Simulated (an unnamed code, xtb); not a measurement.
Relative energy of two isomers of C5H9F3

We compare I, `CC(C)(C)C(F)(F)F`, a singlet, with II, `CC(C)CC(F)(F)F`, a singlet. Both are isolated molecules in the gas phase, relaxed with PBE-D3(BJ)/def2-SVP; each stands in its lowest conformer found.

I (Å):

```xyz
17

C    -0.6113   -0.1106   -1.5465
C    -0.2316   -0.2476   -0.0613
C    -1.2660    0.4676    0.8260
C     1.1763    0.3220    0.1884
C    -0.2249   -1.7410    0.3045
F    -1.4394   -2.3151    0.1094
F     0.1032   -1.9416    1.6063
F     0.6680   -2.4405   -0.4411
H    -0.6226    0.9597   -1.8325
H    -1.6165   -0.5318   -1.7433
H     0.1168   -0.6345   -2.1961
H    -2.2820    0.0561    0.6678
H    -1.2878    1.5473    0.5791
H    -1.0136    0.3632    1.8993
H     1.9334   -0.1953   -0.4326
H     1.1951    1.3994   -0.0692
H     1.4686    0.2153    1.2512
```

II (Å):

```xyz
17

C    -2.1099   -1.3708    0.4631
C    -1.7636    0.0991    0.1925
C    -2.0086    0.4577   -1.2792
C    -0.3216    0.3778    0.6539
C     0.1024    1.8328    0.6764
F    -0.7813    2.6046    1.3595
F     1.3096    1.9736    1.2790
F     0.2202    2.3676   -0.5673
H    -1.4569   -2.0476   -0.1283
H    -3.1590   -1.5896    0.1801
H    -1.9849   -1.6336    1.5335
H    -2.4303    0.7312    0.8201
H    -1.8349    1.5306   -1.4846
H    -3.0521    0.2187   -1.5676
H    -1.3359   -0.1249   -1.9442
H     0.4084   -0.1661    0.0177
H    -0.1816    0.0068    1.6900
```

Task: Estimate E(II) − E(I) at the level CCSD(T)/def2-SVP + ΔMP2/def2-TZVPP.

Result: Calculated at CCSD(T)/def2-SVP + ΔMP2/def2-TZVPP: E(II) − E(I) = +14.2 kJ/mol, so structure I lies lower.

The same difference at several levels:

| level | geometry | E(II) − E(I) (kJ/mol) | departure from the last row (kJ/mol) | job, with rough time for the two |
| --- | --- | --- | --- | --- |
| GFN2-xTB | GFN2-xTB | +14.1 | −0.1 | optimisation |
| HF/STO-3G | GFN2-xTB | +6.8 | −7.4 | single point, 0.46 s |
| r2SCAN-D4/def2-SVP | GFN2-xTB | +15.5 | +1.3 | single point, 4.7 s |
| PBE-D3(BJ)/def2-SVP | PBE-D3(BJ)/def2-SVP | +9.2 | −5.0 | optimisation, 20 s |
| HF/def2-SVP | PBE-D3(BJ)/def2-SVP | +6.4 | −7.8 | part of the CCSD(T) run |
| MP2/def2-SVP | PBE-D3(BJ)/def2-SVP | +16.9 | +2.8 | part of the CCSD(T) run |
| CCSD(T)/def2-SVP | PBE-D3(BJ)/def2-SVP | +15.9 | +1.8 | single point |
| CCSD(T)/def2-SVP + ΔMP2/def2-TZVPP | PBE-D3(BJ)/def2-SVP | +14.2 |  | single point, 2.8 min |

As drawn, both hold the same kinds of bond in the same numbers. Structure I has 3 methyl groups, II 2.

None of the levels shown reverses the order. The largest departure from CCSD(T)/def2-SVP + ΔMP2/def2-TZVPP is that of HF/def2-SVP, 7.8 kJ/mol. The last row adds to CCSD(T) the change of the MP2 difference between the two basis sets, here −1.8 kJ/mol.

With thermal terms from frequencies at re-optimised GFN2-xTB minima (ideal gas, soft modes damped towards free rotors, one conformer each, 298.15 K, 1 atm): on the last row, ΔE + ΔZPE = +15.8, ΔH = +15.5, ΔG = +11.5 kJ/mol.

The correlated steps freeze 8 core orbitals. Programs: unnamed code, xtb 6.7.1; the last row on 4 threads of Arm Neoverse V1 on a shared host.

Wall-clock times with 17 atoms in the input: unnamed code (10 runs), 0.22 to 71 s each. They ran on 4 threads of Arm Neoverse V1. The times give a sense of scale. The machines were shared, so the times are rough. The unnamed code was a development build.
